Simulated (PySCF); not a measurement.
Gas-phase reaction: 4 Ga(CH₃)₂Cl + t-C₂H₂Cl₂ + 2 CH₂Cl ⇌ 4 GaCl₂ + 3 C₄H₁₀ (n-butane)

Computed with PySCF and rigid-rotor harmonic-oscillator thermochemistry at 1 bar. † marks an energy on the PBE0/def2-TZVP geometry and frequencies; other levels use their own. MP2 and CCSD(T) freeze the core. 6-31G* has spherical d functions here. Open shells (unrestricted): CH₂Cl (multiplicity 2), GaCl₂ (multiplicity 2); the rest are closed-shell singlets. B3LYP is the form with VWN-RPA correlation. Ga: all electrons, no relativistic terms. Ga(CH₃)₂Cl, CH₂Cl, GaCl₂: computed as isolated molecules; such fragments, hydroxides, amides, oligomers or adducts are transient or little studied in the gas. MP2 isn't extrapolated to the basis-set limit. CCSD(T) isn't extrapolated to the basis-set limit. Warning, point group unlike the PBE0 one: CH₂Cl (HF/6-31G*).

| level | ΔH°(298 K), kJ |
|---|---|
| B3LYP/def2-TZVP† | -507 |
| BLYP/def2-TZVP† | [?] |
| CCSD(T)/def2-SVP† | [?] |
| HF/6-31G* | [?] |
| HF/def2-TZVP† | -612 |
| MP2/def2-SVP† | -597 |
| MP2/def2-TZVPP† | [?] |
| LDA/def2-TZVP† | -498 |
| ωB97M-V/def2-TZVP† | -492 |

**Question.** Fill in the missing entries.

**Answer.** 
- BLYP/def2-TZVP†, ΔH°(298 K), kJ: -487
- CCSD(T)/def2-SVP†, ΔH°(298 K), kJ: -596
- HF/6-31G*, ΔH°(298 K), kJ: -617
- MP2/def2-TZVPP†, ΔH°(298 K), kJ: -462
